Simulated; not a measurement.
The uranium ion U30+, 62 electrons, occupied as [Kr] 4d10 4f14 5s2. Method: non-relativistic Kohn-Sham, TPSS, spin-polarised, spherical densities, point nucleus; meta-GGA in the generalised Kohn-Sham scheme; relativity is left out, which matters for an element this heavy; computed with a radial shooting solver on a logarithmic mesh with Libxc functionals.

Radial electron density D(r) = 4 pi r^2 rho(r):

| r (bohr) | D(r) (e/bohr) |
|---|---|
| 0.00156 | 12.91 |
| 0.001773 | 16.04 |
| 0.002015 | 19.81 |
| 0.002309 | 24.64 |
| 0.002624 | 30.04 |
| 0.003006 | 36.76 |
| 0.003417 | 44.04 |
| 0.003883 | 52.23 |
| 0.004449 | 61.83 |
| 0.005056 | 71.50 |
| 0.005747 | 81.48 |
| 0.006584 | 91.93 |
| 0.007483 | 101.1 |
| 0.008505 | 108.9 |
| 0.009744 | 115.1 |
| 0.01107 | 118.5 |
| 0.01259 | 119.3 |
| 0.01442 | 117.7 |
| 0.01639 | 114.6 |
| 0.01863 | 111.5 |
| 0.02134 | 110.2 |
| 0.02426 | 112.6 |
| 0.02757 | 119.6 |
| 0.03158 | 132.0 |
| 0.0359 | 146.2 |
| 0.04113 | 160.4 |
| 0.04674 | 168.8 |
| 0.05312 | 169.9 |
| 0.06086 | 163.0 |
| 0.06917 | 152.9 |
| 0.07862 | 145.2 |
| 0.09007 | 144.9 |
| 0.1024 | 152.3 |
| 0.1164 | 161.7 |
| 0.1333 | 164.2 |
| 0.1515 | 153.9 |
| 0.1722 | 134.2 |
| 0.1973 | 113.9 |
| 0.2242 | 105.7 |
| 0.2548 | 109.5 |
| 0.292 | 116.9 |
| 0.3318 | 114.8 |
| 0.3771 | 98.75 |
| 0.4321 | 71.39 |
| 0.4911 | 45.54 |
| 0.5626 | 25.27 |
| 0.6395 | 13.95 |
| 0.7268 | 7.675 |
| 0.8327 | 3.837 |
| 0.9464 | 1.707 |
| 1.076 | 0.5985 |
| 1.232 | 0.1407 |
| 1.401 | 0.02493 |
| 1.592 | 0.002949 |
| 1.824 | 0.0001855 |

D(r) has 4 maxima, at r = 0.0123, 0.0506, 0.128, 0.306 bohr, and minima at 0.0210, 0.0845, 0.228 bohr, inside which lie 1.91, 11.43, 31.33 electrons.

Timing: the calculation behind this took 0.21 s on one thread (processor not recorded).
